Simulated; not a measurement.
The numbers below are computed, except where a source is named.
The lawrencium ion Lr+, configuration [Rn] 5f12.5 6d0.5 7s2 7p1 (fractional occupations, a model configuration). Level of theory: Dirac Kohn-Sham, PBE, spin-unpolarised, spherical densities, finite nucleus; open shells fill j = l - 1/2 first; Fermi nuclear charge, rms radius 5.95 fm (estimated from 0.836 A^(1/3) + 0.57 fm) (a radial shooting solver on a logarithmic mesh with Libxc functionals).

Radial electron density D(r) = 4 pi r^2 rho(r):

r (bohr)  D(r) (e/bohr)
0.001296          58.09
0.001521          68.67
0.001785          80.49
0.002112          94.09
0.002478          107.9
0.002908          122.1
0.00344           136.8
0.004037          149.6
0.004737          160.5
0.005604          168.6
0.006576          172.3
0.007717          171.7
0.009056          167.2
0.01071           159.6
0.01257           152.4
0.01475           148.2
0.01745           150.5
0.02048           160.4
0.02403           176.2
0.02843           193.8
0.03336           204.0
0.03915           202.4
0.04595           189.6
0.05435           173.3
0.06378           167.8
0.07485           178.3
0.08854           197.5
0.1039            204.0
0.1219            186.7
0.1442            154.2
0.1693            135.7
0.1986            141.5
0.2331            154.2
0.2757            145.4
0.3236            112.0
0.3797            76.77
0.4492            59.02
0.5271            57.06
0.6186            55.12
0.7318            46.45
0.8588            35.62
1.008             26.29
1.183             18.90
1.399             12.47
1.642             7.650
1.927             4.464
2.279             2.706
2.674             1.907
3.138             1.386
3.713            0.8837
4.357            0.4756
5.113            0.2069
6               0.07166
7.097           0.01776
8.329          0.003442
9.774         0.0004708

D(r) has 5 maxima, at r = 0.00696, 0.0356, 0.101, 0.243, 0.536 bohr, and minima at 0.0154, 0.0623, 0.175, 0.506 bohr, inside which lie 2.16, 10.72, 30.23, 64.42 electrons.

Time and hardware: the run behind this took 0.3 s of wall time on one thread (processor not recorded).
